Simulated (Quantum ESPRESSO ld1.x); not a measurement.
Species: Au60+. Configuration: [Ar] 4s1 (not the ground configuration).

Calculated with ld1.x of Quantum ESPRESSO 7.5: scalar-relativistic Kohn-Sham, LDA (Slater exchange, Perdew-Zunger correlation), spin-polarised, spherical densities, point nucleus; open shells are filled with parallel spins first.

Energy parts (eV):
total: -411538.9
kinetic: 471787.5
electron-nucleus: -923755.8
Hartree: 45432.0
exchange-correlation: -5002.6

Orbitals (lengths in bohr, moments of r in powers of bohr; r(max) is where P^2 peaks; r(90%) holds 90 % of the orbital's charge):
orbital  occ.  eigenvalue (eV)  r(90%)  <1/r>  r(max)      <r^2>
1s up       1         -85328.3  0.0308  95.75   0.010  0.0003934
1s down     1         -85326.4  0.0308  95.75   0.010  0.0003934
2s up       1         -18738.5   0.109  22.63   0.060   0.005896
2s down     1         -18737.1   0.109  22.63   0.060   0.005896
2p up       3         -16834.0   0.104  20.11   0.050   0.004938
2p down     3         -16832.7   0.104  20.11   0.050   0.004938
3s up       1         -7273.58   0.251  8.993   0.162    0.03401
3s down     1         -7271.02   0.251  8.996   0.162    0.03398
3p up       3         -6715.74   0.254  8.264   0.161    0.03382
3p down     3         -6713.10   0.254  8.267   0.161    0.03379
3d up       0         -6236.33   0.231  7.791   0.128    0.02649
3d down     0         -6234.02   0.231  7.793   0.128    0.02646
4s up       1         -3795.31   0.460  4.679   0.328     0.1200
4s down     0         -3781.45   0.460  4.687   0.328     0.1199
4p up       0         -3571.49   0.470  4.387   0.334     0.1241
4p down     0         -3557.62   0.470  4.393   0.334     0.1239

The highest occupied level is 4s up at -3795.3 eV. The configuration is held as typed, so some empty levels lie below it. Spin moment in Bohr magnetons: 1. The density falls to 0.001 e/bohr^3 at r = 0.75 bohr.

Run time: the calculation behind this took 0.72 s of wall time on one thread (processor not recorded).
